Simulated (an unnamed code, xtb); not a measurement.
One start relaxed at several levels (xtb for GFN2-xTB, else the unnamed code in def2-TZVP; the unnamed code runs restricted): FH5O2Si2 (intended: SMILES O[Si](O)(F)[SiH3]), force-field geometry of the drawing.

```xyz
10

O      1.4264    -0.3904     1.4024
Si     0.2751    -0.8292     0.2066
O     -1.1707    -1.3612     0.9645
F      0.9009    -2.0760    -0.7402
Si    -0.1645     0.9338    -1.0945
H      0.9987     0.3473     1.9061
H     -1.4837    -0.5806     1.4875
H     -1.1476     0.5517    -2.1188
H      1.0758     1.3827    -1.7439
H     -0.7103     2.0219    -0.2698
```
Charge 0, spin multiplicity 1.

The start has about Cs symmetry, which a relaxation tends to keep; saddle points are then followed down their imaginary modes, and whether a run stops on one can hang on numerical noise. Bonds are judged by distance (1.2 times the sum of covalent radii, 1.32 for bridging hydrogen, 1.5 where pieces are held stiffly; atoms across a flat four-ring of two O, N, S or halogen bridges, and doubly bridged s-block atoms, are not joined).

```
level            first stationary point  lowering from it (kcal/mol)  final structure  point group  F–Si bonds (Å)  O–Si bonds (Å)  Si–Si bonds (Å)  lowest mode (cm⁻¹)  rough cost (core-s, shared machine)
--------  -----------------------------  ---------------------------  ---------------  -----------  --------------  --------------  ---------------  ------------------  -----------------------------------
GFN2-xTB  first-order saddle, 148i cm⁻¹                          4.6       same bonds           C1           1.627  1.610 to 1.627            2.279                 12i                                    -
PBE       first-order saddle, 175i cm⁻¹                          2.9       same bonds           C1           1.623  1.643 to 1.656            2.343                  90                                  500
PBE0      first-order saddle, 185i cm⁻¹                          3.1       same bonds           C1           1.602  1.625 to 1.637            2.334                  91                                  800
```
